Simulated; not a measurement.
Values are calculated unless marked as measured or tabulated.
Au, configuration [Xe] 4f14 5d10 6s1. Level of theory: non-relativistic Kohn-Sham, PBE, spin-polarised, spherical densities, point nucleus; open shells are filled with parallel spins first (spin-orbit coupling, left out, can overturn this in heavy ions); relativity is left out, which matters for an element this heavy (a radial shooting solver on a logarithmic mesh with Libxc functionals).

Normalised radial functions P(r) = r R(r), r in bohr:

r,5s down,5p up
0.001888,0.0779,0.0034
0.003003,0.1128,0.0083
0.004776,0.1537,0.0195
0.007656,0.1881,0.0445
0.01218,0.1830,0.0936
0.01937,0.0898,0.1748
0.0308,-0.1146,0.2652
0.04938,-0.3068,0.2578
0.07853,-0.1520,-0.0046
0.1249,0.3510,-0.3750
0.1986,0.2550,-0.1649
0.3185,-0.5894,0.5476
0.5065,-0.1211,0.1501
0.8056,1.0881,-0.9565
1.281,0.8686,-0.9278
2.038,0.1972,-0.2933
3.267,0.0111,-0.0297
5.195,0.0001,-0.0007
8.263,0.0000,0.0000

5s down: eigenvalue -84.460 eV, 4 radial nodes at r = 0.0244, 0.0912, 0.229, 0.528 bohr, <r> = 1.03 bohr, 90 % of the charge inside 1.47 bohr. 5p up: eigenvalue -54.223 eV, 3 radial nodes at r = 0.0781, 0.221, 0.538 bohr, <r> = 1.12 bohr, 90 % of the charge inside 1.63 bohr.

Run time: the run behind this needed 0.27 s on one thread (processor not recorded).
